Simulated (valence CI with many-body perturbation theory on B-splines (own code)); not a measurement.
Results of a calculation; reference values are marked as such.
**From CI to CI+MBPT in Hs XXXVI**

Method: configuration interaction combined with many-body perturbation theory (CI+MBPT): five valence electrons over a frozen Dirac-Fock core [Xe] 4f14, radial functions for each j: 7 s, 7 p, 8 d, 6 f, 4 g, 1 h, with the one-electron correlation potential Σ1, the two-electron term Σ2, the three-electron term Σ3, Breit, model QED; selected CI, second order for the rest (own B-spline code, finite nucleus).

The last digits are not significant, and no measured levels were compared; by estimate large intervals hold to a few tenths of a per cent, small ones and those within an open d or f shell to about a per cent. The list stops below the first excitations out of the core. Only levels of the ground parity were solved; by the run's estimate the other parity begins above the list, which can be wrong where configurations are misplaced.

Each rung adds one term. CI alone is the Dirac-Coulomb CI over the frozen core; QED comes last and gives the full result, which names the levels. Energies are above (5d3/2^4 5d5/2) J=5/2 on the same rung, in eV.

Levels are named by their leading jj configuration (3d3/2^4 stands for four electrons in 3d with j = 3/2), which in mixed levels can hold well under half, so a name can repeat and another be missing. Letters in brackets count levels of one name in rising energy.

| Level | CI alone | Σ1 | Σ2 | Σ3 | Breit | QED | Full |
| --- | --- | --- | --- | --- | --- | --- | --- |
| (5d3/2^3 5d5/2^2) J=5/2 [a] | 26.846 | +0.2484 | +0.2282 | +0.0630 | -0.4127 | +0.0679 | 27.041 |
| (5d3/2^3 5d5/2^2) J=7/2 [a] | 30.605 | +0.2487 | +0.0395 | -0.0133 | -0.4298 | +0.0673 | 30.517 |
| (5d3/2^3 5d5/2^2) J=3/2 [a] | 30.914 | +0.2481 | +0.1845 | -0.0318 | -0.3933 | +0.0676 | 30.989 |
| (5d3/2^3 5d5/2^2) J=11/2 | 31.707 | +0.2509 | -0.1307 | +0.0001 | -0.4826 | +0.0675 | 31.412 |
| (5d3/2^3 5d5/2^2) J=9/2 | 33.007 | +0.2521 | -0.1093 | -0.0345 | -0.4545 | +0.0678 | 32.729 |
| (5d3/2^3 5d5/2^2) J=5/2 [b] | 33.919 | +0.2529 | +0.0191 | -0.0674 | -0.4381 | +0.0683 | 33.753 |
| (5d3/2^3 5d5/2^2) J=1/2 | 35.023 | +0.2572 | +0.0730 | -0.0997 | -0.4105 | +0.0692 | 34.912 |
| (5d3/2^3 5d5/2^2) J=7/2 [b] | 35.321 | +0.2523 | -0.1084 | -0.1080 | -0.4363 | +0.0677 | 34.988 |
| (5d3/2^3 5d5/2^2) J=3/2 [b] | 40.422 | +0.2583 | +0.1489 | -0.1785 | -0.3993 | +0.0697 | 40.321 |
| (5d3/2^2 5d5/2^3) J=5/2 [a] | 56.914 | +0.4929 | +0.4469 | +0.0266 | -0.8088 | +0.1347 | 57.206 |
| (5d3/2^2 5d5/2^3) J=7/2 [a] | 59.943 | +0.4975 | +0.2424 | -0.0223 | -0.8409 | +0.1354 | 59.955 |
| (5d3/2^2 5d5/2^3) J=11/2 | 60.729 | +0.4995 | +0.0735 | +0.0017 | -0.8955 | +0.1349 | 60.543 |
| (5d3/2^2 5d5/2^3) J=9/2 [a] | 61.024 | +0.4983 | +0.1489 | -0.0311 | -0.8685 | +0.1353 | 60.907 |
| (5d3/2^2 5d5/2^3) J=1/2 [a] | 61.816 | +0.4987 | +0.3168 | -0.0764 | -0.8099 | +0.1353 | 61.880 |
| (5d3/2^2 5d5/2^3) J=13/2 | 62.853 | +0.5019 | -0.0782 | -0.0332 | -0.9326 | +0.1350 | 62.446 |
| (5d3/2^2 5d5/2^3) J=3/2 [a] | 62.366 | +0.4964 | +0.5547 | -0.0874 | -0.8129 | +0.1352 | 62.652 |
| (5d3/2^2 5d5/2^3) J=5/2 [b] | 62.881 | +0.4986 | +0.2582 | -0.0873 | -0.8338 | +0.1355 | 62.853 |
| (5d3/2^2 5d5/2^3) J=9/2 [b] | 64.869 | +0.4986 | +0.2861 | -0.0940 | -0.8612 | +0.1356 | 64.834 |
| (5d3/2^2 5d5/2^3) J=7/2 [b] | 65.610 | +0.5011 | +0.1006 | -0.1350 | -0.8667 | +0.1357 | 65.345 |
| (5d3/2^2 5d5/2^3) J=5/2 [c] | 65.634 | +0.4983 | +0.3570 | -0.1369 | -0.8148 | +0.1355 | 65.673 |
| (5d3/2^2 5d5/2^3) J=3/2 [b] | 65.974 | +0.4973 | +0.1698 | -0.1992 | -0.8354 | +0.1346 | 65.741 |
| (5d3/2^2 5d5/2^3) J=1/2 [b] | 67.581 | +0.4980 | +0.3584 | -0.2175 | -0.8142 | +0.1351 | 67.541 |
| (5d3/2^2 5d5/2^3) J=7/2 [c] | 68.083 | +0.5005 | +0.2531 | -0.1869 | -0.8503 | +0.1358 | 67.935 |
| (5d3/2^2 5d5/2^3) J=9/2 [c] | 70.806 | +0.5028 | +0.0314 | -0.1983 | -0.8623 | +0.1360 | 70.415 |
| (5d3/2^2 5d5/2^3) J=3/2 [c] | 74.704 | +0.5019 | +0.0287 | -0.3031 | -0.8101 | +0.1353 | 74.257 |
| (5d3/2^2 5d5/2^3) J=5/2 [d] | 76.110 | +0.5045 | +0.1357 | -0.3107 | -0.8173 | +0.1367 | 75.759 |
| (5d3/2 5d5/2^4) J=5/2 [a] | 90.443 | +0.7413 | +0.8121 | -0.0972 | -1.2267 | +0.2029 | 90.875 |
| (5d3/2 5d5/2^4) J=7/2 [a] | 93.542 | +0.7461 | +0.6489 | -0.1317 | -1.2569 | +0.2037 | 93.752 |
| (5d3/2 5d5/2^4) J=3/2 [a] | 94.045 | +0.7442 | +0.7803 | -0.1538 | -1.2255 | +0.2029 | 94.393 |
| (5d3/2 5d5/2^4) J=11/2 | 94.679 | +0.7484 | +0.4623 | -0.1147 | -1.3061 | +0.2031 | 94.672 |
| (5d3/2 5d5/2^4) J=9/2 | 96.345 | +0.7469 | +0.4461 | -0.1750 | -1.2772 | +0.2035 | 96.289 |

The middle columns are the shifts that each term adds.

(1) How does the ionisation energy move along the ladder, and which term matters most?

Results:

(1) CI alone 1176.7, + Σ1 1179.0, + Σ2 1181.5, + Σ3 1181.5, + Breit 1181.0, + QED 1181.0 eV. The largest step is Σ2, 2.5 eV, with Σ1 about as large (2.3). NIST lists 1180 ± 5 eV (theoretical).

Timing: the run behind this needed 5.2 min on one thread of Arm Neoverse V1. The host was shared, so the time is rough.
